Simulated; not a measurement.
Values are calculated unless marked as measured or tabulated.
The mean radii <r> (bohr) of the occupied orbitals of an atom or ion are listed with their occupations. Code: a radial shooting solver on a logarithmic mesh with Libxc functionals. Model: non-relativistic Kohn-Sham, LDA (Slater exchange, Perdew-Wang correlation), spin-unpolarised, spherical densities, point nucleus.

| orbital | occ. | <r> |
|---|---|---|
| 1s | 2 | 0.01627 |
| 2s | 2 | 0.06805 |
| 2p | 6 | 0.05736 |
| 3s | 2 | 0.1693 |
| 3p | 6 | 0.1605 |
| 3d | 10 | 0.1390 |
| 4s | 2 | 0.3609 |
| 4p | 6 | 0.3600 |
| 4d | 10 | 0.3557 |
| 4f | 14 | 0.3417 |
| 5s | 2 | 0.7416 |
| 5p | 6 | 0.7722 |
| 5d | 10 | 0.8553 |
| 6s | 2 | 1.629 |
| 6p | 6 | 1.821 |
| 5f | 3 | 1.201 |
| 6d | 2 | 2.615 |
| 7s | 1 | 4.072 |

Name the element and its charge.

Answer. Z = 93, neptunium, charge +1: Np+ in [Rn] 5f3 6d2 7s1. The 1s radius gives Z: for a bare nucleus <r> = 1.5/Z, 0.01613 bohr for Z = 93, and screening makes it slightly larger (0.01627 here). The occupations add up to 92, and the charge is Z minus that.

The run behind this needed 0.16 s of wall time on one thread (processor not recorded).
